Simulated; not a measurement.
PBE against CCSD(T) for diphosphane, multiplicity 1. Each level is taken at its own relaxed geometries (where no basis is named, def2-TZVP; correlated levels with the program's default frozen cores; DFT functionals carry a dispersion term only where D3 is named; B3LYP without a tag has the VWN-RPA local term).

The structure compared is the lowest at CCSD(T) among those that both levels reach and that pass the checks made (modes over 15 cm⁻¹, clear bonding, no singlet with degenerate open orbitals and, where defined, T1 under 0.022 for singlets or 0.03 for open shells and <S²> within 0.1 of the pure value). Its geometry at CCSD(T):

```xyz
6

P     -1.0741    -0.3691     0.4360
P      1.0643     0.2522     0.5326
H     -1.5844     0.9507     0.5073
H     -1.2351    -0.4653    -0.9685
H      1.5762    -1.0479     0.2980
H      1.2531     0.6795    -0.8051
```
Charge 0, spin multiplicity 1.

```json
[
 {"quantity": "PP (C2h) above PP (C2) [another conformation, H–P–P–H torsions 87/180° against 17/78/173°] (kcal/mol)", "B3LYP/6-31G*": "0.1", "HF/6-31G*": "1.1", "HF/STO-3G": "-0.9", "PBE": "[?]", "MP2": "0.4", "CCSD(T)": "0.3"},
 {"quantity": "mean P–H bond (Å)", "B3LYP/6-31G*": "1.424", "HF/6-31G*": "1.401", "HF/STO-3G": "1.380", "PBE": "[?]", "MP2": "1.411", "CCSD(T)": "1.417"},
 {"quantity": "mean P–P bond (Å)", "B3LYP/6-31G*": "2.250", "HF/6-31G*": "2.214", "HF/STO-3G": "2.174", "PBE": "[?]", "MP2": "2.213", "CCSD(T)": "2.229"},
 {"quantity": "highest mode (cm⁻¹)", "B3LYP/6-31G*": "2422", "HF/6-31G*": "2616", "HF/STO-3G": "3078", "PBE": "[?]", "MP2": "2493", "CCSD(T)": "2434"},
 {"quantity": "harmonic zero-point energy (kcal/mol)", "B3LYP/6-31G*": "22.28", "HF/6-31G*": "24.30", "HF/STO-3G": "28.76", "PBE": "[?]", "MP2": "22.77", "CCSD(T)": "22.31"}
]
```

Q: Estimate the withheld PBE values from the levels shown.

A: 
- PP (C2h) above PP (C2) [another conformation, H–P–P–H torsions 87/180° against 17/78/173°] (kcal/mol), PBE: 0.0
- mean P–H bond (Å), PBE: 1.430
- mean P–P bond (Å), PBE: 2.235
- highest mode (cm⁻¹), PBE: 2341
- harmonic zero-point energy (kcal/mol), PBE: 21.33

PBE − CCSD(T): PP (C2h) above PP (C2) [another conformation, H–P–P–H torsions 87/180° against 17/78/173°] (kcal/mol) -0.3; mean P–H bond (Å) +0.014; mean P–P bond (Å) +0.006; highest mode (cm⁻¹) -92; harmonic zero-point energy (kcal/mol) -0.97.

Energy differences are electronic, without zero-point terms. The ab initio and DFT runs are restricted. CCSD(T) started from a stationary point reached with frozen-core MP2/def2-TZVP. Only some starts were tried; other isomers or loose complexes may lie lower. Modes are matched by rank, not by symmetry. 

CCSD(T) is a level with limits of its own, so these are differences from it and not errors. Differences are taken before rounding.
Bonds are judged by distance (1.2 times the sum of covalent radii, 1.32 for bridging hydrogen, 1.5 where pieces are held stiffly; atoms across a flat four-ring of two O, N, S or halogen bridges, and doubly bridged s-block atoms, are not joined).
